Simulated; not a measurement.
System: sum formula ReOCl₃, net charge 0, triplet state. The spin state was set by rule; other spins were not relaxed. 
Geometry from a B3LYP-D3(BJ)/def2-TZVP optimisation:
SMILES: [Cl][Re]([Cl])([Cl])=[O]
```xyz
5

Re     0.2163    -0.0915    -0.1056
O      1.6285    -0.6892    -0.7955
Cl     0.5039     0.9287     1.8914
Cl    -0.8599     1.4544    -1.3561
Cl    -1.3644    -1.6550     0.3051
```
Charge 0, spin multiplicity 3.

Computed values are from the program. Cores are frozen in the correlated levels unless marked. Open shells are spin-unrestricted. Spin-orbit coupling is left out. Frozen are the shells of the preceding noble gas and the d and f shells that filled before the atom's block. In def2 rows, elements after Kr have scalar-relativistic effective core potentials. CBS marks a two-point X^-3 extrapolation of the correlation energy; Hartree-Fock from the larger set. The bracket is a focal-point correction in the basis named.

The atomisation energy De is 1656.3 kJ/mol at RI-MP2/CBS(def2-TZVPP,def2-QZVPP)+[CCSD(T)-MP2]/def2-TZVPP, the total energy is -1532.4450 Eh at RI-MP2/CBS(def2-TZVPP,def2-QZVPP)+[CCSD(T)-MP2]/def2-TZVPP and the dipole moment comes out as 0.27 D at CCSD(T)/def2-SVPD. The T1 diagnostic is 0.028 at CCSD/def2-TZVPP.
